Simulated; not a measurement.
Correlation energies from several functionals, in hartree. Species: Rb+ [Kr]; S+ [Ne] 3s2 3p3; Si4+ [Ne]; Tl+ [Hg]; No [Rn] 5f14 7s2. Method: non-relativistic Kohn-Sham, exchange-only B88, spin-polarised, spherical densities, point nucleus; computed with a radial shooting solver on a logarithmic mesh with Libxc functionals. Every spin shell is full or empty, so the densities are truly spherical. Functionals are evaluated on that one density, not self-consistently.

\begin{tabular}{lrrrrr}
functional & Rb+ & S+ & Si4+ & Tl+ & No \\ \hline
PW92 & -3.3255 & -1.1561 & -0.87674 & -8.3924 & -10.971 \\
VWN5 & -3.3404 & -1.1622 & -0.88126 & -8.4265 & -11.013 \\
PZ & -3.3236 & -1.1507 & -0.87408 & -8.3996 & -10.984 \\
Wigner & -1.9182 & -0.69791 & -0.53531 & -4.3369 & -5.5264 \\
Chachiyo & -3.2780 & -1.1328 & -0.86195 & -8.3011 & -10.860 \\
LYP & -1.7728 & -0.58833 & -0.42900 & -4.3716 & -5.6492 \\
PW91 & -1.9419 & -0.59523 & -0.43328 & -5.3008 & -7.0693 \\
AM05 & -3.0752 & -1.0473 & -0.79159 & -7.9101 & -10.391 \\
OP (B88) & -1.7151 & -0.56284 & -0.43393 & -4.2856 & -5.5635 \\
TPSS & -1.7937 & -0.54599 & -0.39291 & -4.9400 & -6.6091 \\
revTPSS & -1.8200 & -0.56037 & -0.40172 & -4.9817 & -6.6583 \\
\end{tabular}

Timing: 5 timed runs behind this took 0.22 to 0.7 s of wall time each (median 0.4 s), on one thread (processor not recorded).
